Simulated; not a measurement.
Born–Oppenheimer molecular dynamics of Cl2F2Si (5 atoms, charge 0, multiplicity 1). It starts from a relaxed structure.

All numbers below come from RKS BLYP-D4/cc-pVDZ.

* ensemble: NVT, Langevin thermostat
* time step: 1 fs
* steps asked: 300
* set temperature: 300 K
* friction: 0.005 /fs
* seed: 853606

Frames 2 fs apart, positions in Å, forces in eV/Å.

Velocities at 210.0 fs (Å/ps):

```
Si 2.25 3.74 1.28
F -9.09 -6.34 -3.99
Cl -6.36 1.18 -2.57
F -3.79 -6.24 1.46
Cl 2.65 -2.69 -1.43
```

```xyz
5
Properties=species:S:1:pos:R:3:forces:R:3 time_fs=210.0 energy_less_start_eV=0.265 T=526
Si -0.227 -0.408 -0.273 -1.93 -0.69 1.31
F -0.708 -0.489 1.354 0.82 0.58 -1.36
Cl 1.520 0.659 -0.567 -0.37 -0.27 0.04
F -1.545 0.212 -1.074 0.84 0.33 0.23
Cl -0.366 -2.416 -0.794 0.63 0.05 -0.22
5
Properties=species:S:1:pos:R:3:forces:R:3 time_fs=212.0 energy_less_start_eV=0.286 T=494
Si -0.224 -0.401 -0.269 -2.21 -1.09 1.10
F -0.725 -0.502 1.345 0.85 0.64 -1.18
Cl 1.508 0.661 -0.571 -0.18 -0.14 0.03
F -1.552 0.199 -1.071 0.87 0.38 0.23
Cl -0.361 -2.421 -0.797 0.67 0.22 -0.18
5
Properties=species:S:1:pos:R:3:forces:R:3 time_fs=214.0 energy_less_start_eV=0.303 T=453
Si -0.224 -0.395 -0.262 -2.33 -1.45 0.81
F -0.741 -0.515 1.334 0.83 0.68 -0.89
Cl 1.496 0.662 -0.576 -0.03 -0.03 0.04
F -1.556 0.186 -1.067 0.83 0.46 0.19
Cl -0.355 -2.425 -0.802 0.70 0.34 -0.14
5
Properties=species:S:1:pos:R:3:forces:R:3 time_fs=216.0 energy_less_start_eV=0.314 T=429
Si -0.226 -0.390 -0.256 -2.27 -1.75 0.46
F -0.754 -0.528 1.321 0.77 0.71 -0.51
Cl 1.485 0.662 -0.581 0.08 0.05 0.05
F -1.557 0.175 -1.063 0.70 0.56 0.11
Cl -0.349 -2.427 -0.808 0.72 0.43 -0.11
5
Properties=species:S:1:pos:R:3:forces:R:3 time_fs=218.0 energy_less_start_eV=0.318 T=421
Si -0.233 -0.388 -0.249 -2.01 -1.96 0.07
F -0.766 -0.540 1.308 0.66 0.71 -0.06
Cl 1.475 0.663 -0.586 0.11 0.09 0.08
F -1.558 0.165 -1.060 0.51 0.67 0.00
Cl -0.342 -2.429 -0.814 0.72 0.49 -0.09
5
Properties=species:S:1:pos:R:3:forces:R:3 time_fs=220.0 energy_less_start_eV=0.320 T=406
Si -0.242 -0.388 -0.243 -1.57 -2.09 -0.35
F -0.774 -0.550 1.295 0.51 0.70 0.46
Cl 1.465 0.663 -0.593 0.09 0.09 0.11
F -1.558 0.155 -1.057 0.25 0.79 -0.15
Cl -0.334 -2.431 -0.820 0.72 0.51 -0.07
5
Properties=species:S:1:pos:R:3:forces:R:3 time_fs=222.0 energy_less_start_eV=0.321 T=393
Si -0.254 -0.390 -0.238 -0.99 -2.11 -0.80
F -0.780 -0.559 1.282 0.32 0.65 1.03
Cl 1.456 0.662 -0.599 0.02 0.05 0.14
F -1.556 0.147 -1.055 -0.05 0.92 -0.31
Cl -0.325 -2.430 -0.827 0.70 0.48 -0.06
5
Properties=species:S:1:pos:R:3:forces:R:3 time_fs=224.0 energy_less_start_eV=0.321 T=397
Si -0.268 -0.397 -0.234 -0.34 -2.01 -1.24
F -0.786 -0.566 1.272 0.13 0.60 1.60
Cl 1.447 0.663 -0.604 -0.10 -0.02 0.19
F -1.555 0.142 -1.053 -0.35 1.03 -0.47
Cl -0.315 -2.428 -0.833 0.67 0.40 -0.07
5
Properties=species:S:1:pos:R:3:forces:R:3 time_fs=226.0 energy_less_start_eV=0.319 T=390
Si -0.282 -0.406 -0.231 0.27 -1.81 -1.61
F -0.790 -0.573 1.265 -0.05 0.53 2.09
Cl 1.438 0.663 -0.608 -0.24 -0.10 0.24
F -1.555 0.139 -1.051 -0.62 1.11 -0.62
Cl -0.305 -2.424 -0.840 0.64 0.27 -0.10
5
Properties=species:S:1:pos:R:3:forces:R:3 time_fs=228.0 energy_less_start_eV=0.307 T=406
Si -0.297 -0.418 -0.230 0.76 -1.54 -1.79
F -0.794 -0.578 1.263 -0.16 0.48 2.35
Cl 1.429 0.664 -0.612 -0.38 -0.20 0.28
F -1.556 0.138 -1.050 -0.82 1.15 -0.72
Cl -0.296 -2.419 -0.847 0.60 0.10 -0.13
5
Properties=species:S:1:pos:R:3:forces:R:3 time_fs=230.0 energy_less_start_eV=0.275 T=455
Si -0.311 -0.431 -0.232 1.05 -1.25 -1.64
F -0.800 -0.580 1.267 -0.15 0.45 2.26
Cl 1.420 0.664 -0.616 -0.50 -0.29 0.31
F -1.560 0.140 -1.051 -0.95 1.16 -0.77
Cl -0.286 -2.416 -0.854 0.56 -0.07 -0.16
5
Properties=species:S:1:pos:R:3:forces:R:3 time_fs=232.0 energy_less_start_eV=0.227 T=558
Si -0.324 -0.446 -0.236 1.10 -0.87 -1.22
F -0.806 -0.583 1.275 -0.06 0.44 1.85
Cl 1.410 0.663 -0.620 -0.58 -0.36 0.33
F -1.565 0.144 -1.053 -0.96 1.09 -0.74
Cl -0.276 -2.411 -0.861 0.51 -0.30 -0.22
```

Of the whole run (300 fs, mean temperature of the second half 537 K): The mean temperature of the second half is 79 % above the set value. A run of 0.3 ps of so small a system gives no equilibrium averages.

Run time: 4 min on 1 thread of AMD EPYC 9B45 (Zen 5), on a shared host, peak memory 0.16 GiB.
